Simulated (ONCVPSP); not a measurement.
What one change does to a pseudopotential (Am, ONCV)

```
Element                 : americium (Am)
Generator               : ONCVPSP 4.0.1
Type                    : optimised norm-conserving Vanderbilt (ONCV)
Functional              : PBE
Relativity              : fully relativistic
Frozen core             : [Xe] 4f14 5d10
Valence charge          : 17
Reference configuration : 5f7 6s2 6p6 7s2
Partial waves           : 6s+7s: rc 2.55 bohr, ncon 3, nbas 7, qcut 3.8 1/bohr, 2 projectors; 6p: rc 2.75 bohr, ncon 4, nbas 7, qcut 5.7 1/bohr, 2 projectors, debl 2.2 Ha; d scattering state at 0.42 Ha: rc 2.70 bohr, ncon 4, nbas 7, qcut 3.9 1/bohr, 2 projectors, debl 1.7 Ha; 5f: rc 1.65 bohr, ncon 5, nbas 9, qcut 9.5 1/bohr, 1 projector
Local potential         : polynomial inside 1.30 bohr (lpopt 3, dvloc0 2 Ha)
Core correction         : Teter function, fcfact 5, rcfact 1.55
```

Open shells are filled in proportion to 2j + 1.

In the d channel the program set the typed energies aside and used 0.050, 1.750 Ha (j = l + 1/2; the other j can differ).

Change: f: qcut 14.5.

Cutoffs: the cutoffs (Ha) at which the residual kinetic energy of the hardest occupied pseudo-wave falls to 1 and 0.1 mHa per electron; they do not see the model core or the augmentation charge, which bear on the density cutoff. Errors are all-electron minus pseudo energies relative to the spin-unpolarised reference configuration.

Task: Predict the effect on cutoff, ghosts and configuration errors.

Result: The potential gets harder (42 Ha and 63 Ha → 62 Ha and 74 Ha); of the 3 tests that both files solve, the error grows in 0 and shrinks in 1 by more than 15 % and 0.3 meV (median size 1.9 → 1.9 meV); neither file shows a bound ghost. The waves are optimised to have the least kinetic energy above qcut, so the cutoff follows it (qcut²/2 in Ha).

```csv
quantity,base,changed
"cutoff, loose",42 Ha,62 Ha
"cutoff, tight",63 Ha,74 Ha
loose cutoff by channel,"s 3.6 Ha, p 7.3 Ha, f 42 Ha","s 3.6 Ha, p 7.3 Ha, f 62 Ha"
bound ghosts,none,none
GHOST(+) flags under 300 eV,"s at 14.4 eV, p3/2 at 111.0 eV","s at 14.4 eV, p3/2 at 111.0 eV"
tests with a reliable result,3 of 4,3 of 4
"error for 5f7 6s2 6p6 7s1, meV [ΔE 6.41 eV]",+1.9,+1.9
"error for 5f7 6s2 6p6 7s0, meV [ΔE 18.30 eV]",-1.1,-1.1
"error for 5f6 6s2 6p6 6d1 7s2, meV [ΔE 2.44 eV]",+13,+4.2
s: phases at 2.59 bohr within 0.05 rad from the reference energy up to (Ha; the scan ends near 5),0.4,0.4
p3/2: phases at 2.78 bohr within 0.05 rad from the reference energy up to (Ha; the scan ends near 5),3.5,3.5
p1/2: phases at 2.78 bohr within 0.05 rad from the reference energy up to (Ha; the scan ends near 5),3.4,3.4
d5/2: phases at 2.73 bohr within 0.05 rad from the reference energy up to (Ha; the scan ends near 5),4.5,4.5
d3/2: phases at 2.73 bohr within 0.05 rad from the reference energy up to (Ha; the scan ends near 5),4.7,4.7
f7/2: phases at 1.67 bohr within 0.05 rad from the reference energy up to (Ha; the scan ends near 5),2.2,2.5
f5/2: phases at 1.67 bohr within 0.05 rad from the reference energy up to (Ha; the scan ends near 5),2.1,2.4
"rms error of d²Exc/dni dnj with the model core, mHa",1.68,1.69
```

The phases are scanned on a grid, which can step over a narrow ghost, so a range of agreement may be shorter than given.

Timing: two timed runs behind this took 12 s of wall time each, on one thread (processor not recorded).
